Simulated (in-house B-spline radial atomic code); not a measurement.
Successive ionisation energies of actinium; each step leads to the configuration of the next row (after the last: [Ar] 3d10 4s2 4p1/2(2)). Dirac energy differences include first-order Breit, QED and recoil terms. NIST's values go from ground level to ground level; the uncertainty of those that are theory runs from under 0.1 % in few-electron ions to several per cent in heavy many-electron ones. Computed with a B-spline radial code for spherical atoms: Dirac-Hartree-Fock, jj configuration that fills j = l - 1/2 first, finite nuclei.

A number in brackets counts the electrons of a j subshell.

| ion | configuration | ionisation energy (eV) | tabulated value (eV) | tabulated kind | computed minus tabulated (eV) | highest orbital | largest mean radius (bohr) |
| --- | --- | --- | --- | --- | --- | --- | --- |
| Ac42+ | [Kr] 4d10 4f5/2(1) | 1952.8 | 1970 | tabulated theory | -17 | 4f5/2 | 0.34261 |
| Ac43+ | [Kr] 4d10 | 2297.7 | 2298 | tabulated theory | 0 | 4d5/2 | 0.34077 |
| Ac44+ | [Kr] 4d3/2(4) 4d5/2(5) | 2364.8 | 2362 | tabulated theory | 3 | 4d5/2 | 0.33927 |
| Ac45+ | [Kr] 4d3/2(4) 4d5/2(4) | 2432.5 | 2430 | tabulated theory | 3 | 4d5/2 | 0.33779 |
| Ac46+ | [Kr] 4d3/2(4) 4d5/2(3) | 2500.9 | 2503 | tabulated theory | -2 | 4d5/2 | 0.33631 |
| Ac47+ | [Kr] 4d3/2(4) 4d5/2(2) | 2569.8 | 2572 | tabulated theory | -2 | 4d5/2 | 0.33485 |
| Ac48+ | [Kr] 4d3/2(4) 4d5/2(1) | 2639.3 | 2639 | tabulated theory | 0 | 4d5/2 | 0.3334 |
| Ac49+ | [Kr] 4d3/2(4) | 2761.9 | 2762 | tabulated theory | 0 | 4d3/2 | 0.33196 |
| Ac50+ | [Kr] 4d3/2(3) | 2833.8 | 2833 | tabulated theory | 1 | 4d3/2 | 0.3304 |
| Ac51+ | [Kr] 4d3/2(2) | 2906.4 | 2908 | tabulated theory | -2 | 4d3/2 | 0.32886 |
| Ac52+ | [Kr] 4d3/2(1) | 2979.5 | 2980 | tabulated theory | 0 | 4d3/2 | 0.32733 |
| Ac53+ | [Ar] 3d10 4s2 4p6 | 3264.4 | 3264 | tabulated theory | 0 | 4p3/2 | 0.32581 |
| Ac54+ | [Ar] 3d10 4s2 4p1/2(2) 4p3/2(3) | 3335.6 | 3334 | tabulated theory | 2 | 4p3/2 | 0.32422 |
| Ac55+ | [Ar] 3d10 4s2 4p1/2(2) 4p3/2(2) | 3407.3 | 3409 | tabulated theory | -2 | 4p3/2 | 0.32282 |
| Ac56+ | [Ar] 3d10 4s2 4p1/2(2) 4p3/2(1) | 3479.4 | 3479 | tabulated theory | 0 | 4p3/2 | 0.32143 |

Cost: 16 timed runs behind this needed 0.37 to 0.7 s of wall time each (median 0.49 s), on one thread (processor not recorded).
